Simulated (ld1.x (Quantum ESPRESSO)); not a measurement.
# B: ultrasoft pseudisation with LDA (PZ), scalar-relativistic reference atom.

```json
{
 "Element": "boron",
 "Generator": "ld1.x (Quantum ESPRESSO) 7.5",
 "Type": "ultrasoft",
 "Functional": "LDA (PZ)",
 "Relativity": "scalar-relativistic",
 "Frozen core": "[He]",
 "Valence charge": "3",
 "Reference configuration": "2s1 2p0 (charge +2)",
 "Partial waves": "2s (bound): rcut 0.80, rcutus 1.00 bohr; 2s channel at 1.85 Ry: rcut 0.80, rcutus 1.00 bohr; 2p (bound, empty): rcut 1.70, rcutus 2.00 bohr; 2p channel at -1.45 Ry: rcut 1.70, rcutus 2.00 bohr; 3d channel at 0.35 Ry: rcut 1.80, rcutus 1.95 bohr; 3d channel at 2.35 Ry: rcut 1.80, rcutus 1.95 bohr",
 "Local potential": "all-electron potential smoothed inside 1.40 bohr (lloc = -1)",
 "Core correction": "a·sin(br)/r model core, default radius (core density twice the valence density)",
 "Augmentation charge": "PSQ, inside the norm-conserving radii"
}
```

Task: Does the generator finish with these settings?

Result: No. ld1.x (Quantum ESPRESSO) 7.5 stopped with "chargeps: negative rho": the pseudo-density turned negative during the self-consistent test, most likely because a state had been found with a wrong node count and its wave set to zero before. Before that it printed "Warning: n=1, l=0 expected 0 nodes, found 1".

Time and hardware: the run behind this lasted 0.32 s of wall time on one thread (processor not recorded).
